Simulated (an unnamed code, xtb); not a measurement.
One start relaxed at several levels (xtb for GFN2-xTB, else the unnamed code in def2-TZVP with def2 ECPs; no orbitals frozen; the unnamed code runs restricted): [MoH5]+, start shape: trigonal bipyramidal.

```xyz
6

Mo     0.0000     0.0000     0.0000
H      0.5691     1.2063     1.2697
H     -0.5691    -1.2063    -1.2697
H     -0.0972     1.3547    -1.2435
H     -1.4658    -0.4026     1.0395
H      1.5630    -0.9522     0.2041
```
Charge +1, spin multiplicity 1.

The start has about D3h symmetry, which a relaxation tends to keep; saddle points are then followed down their imaginary modes, and whether a run stops on one can hang on numerical noise. Bonds are judged by distance (1.2 times the sum of covalent radii, 1.32 for bridging hydrogen, 1.5 where pieces are held stiffly; atoms across a flat four-ring of two O, N, S or halogen bridges, and doubly bridged s-block atoms, are not joined).

| level | first stationary point | lowering from it (kcal/mol) | final structure | point group | Mo–H bonds (Å) | lowest mode (cm⁻¹) | rough cost (core-s, shared machine) |
|---|---|---|---|---|---|---|---|
| GFN2-xTB | minimum | 0.0 | same bonds, five-coordinate with largest angles of 134° and 134° | C4v | 1.676 to 1.727 | 522 | - |
| HF | first-order saddle, 1012i cm⁻¹ | 45.2 | formed H–H, H–H, centre five-coordinate with largest angles of 120° and 115°, with a short H···H contact of 0.77 Å (bonds: 2 H–H, 5 H–Mo); an H2 unit (H–H 0.77 Å) sits side-on at Mo | Cs | 1.677 to 1.984 | 359 | 80 |
| MP2 | first-order saddle, 235i cm⁻¹ | 26.6 | same bonds, five-coordinate with largest angles of 109° and 109° | Cs | 1.608 to 1.626 | 526 | 200 |
| CCSD(T) | saddle of order 3, 575i, 575i, 551i cm⁻¹ | 79.7 | ? | Cs | ? | ? | 2000 |

### Question
Estimate the withheld CCSD(T) entries.

### Answer

- CCSD(T), final structure: same bonds, five-coordinate with largest angles of 120° and 120°
- CCSD(T), Mo–H bonds (Å): 1.647 to 1.678
- CCSD(T), lowest mode (cm⁻¹): 344

CCSD(T): Frozen orbitals beyond the core potentials: 0.
